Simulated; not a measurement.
Input for the program:
Input:
```yaml
crystal:
  periodic: [false, false, false]
  atoms:
    - {symbol: F, position_ang: [-1.42154176, -1.23245128, -0.09967212]}
    - {symbol: B, position_ang: [-0.80422778, -0.04353446, -0.04293697]}
    - {symbol: F, position_ang: [-1.54844616, 1.07167991, -0.05889277]}
    - {symbol: B, position_ang: [0.80422778, 0.04353446, 0.04293697]}
    - {symbol: F, position_ang: [1.54844616, -1.07167991, 0.05889277]}
    - {symbol: F, position_ang: [1.42154176, 1.23245128, 0.09967212]}
basis:
  gaussian:
    orbitals: 6-311G__.json
hamiltonian:
  xc: hf
magnetization: {spin_polarized: false, initial_magnetization: 4}
```
The basis file holds 6-311G** in the JSON format of the Basis Set Exchange. The run is restricted open-shell and holds B2F4 in a quintet state (four unpaired electrons), not in its singlet ground state.

**Question.** Predict the total energy from HF/6-311G** run with an electronic-structure code.

**Answer.** -893.651519 Ry

**Question.** What is the computed number of basis functions (HF/6-311G**)?

**Answer.** 108

**Question.** Roughly what does it cost on one core?

**Answer.** about 25 core-seconds (a rough figure).
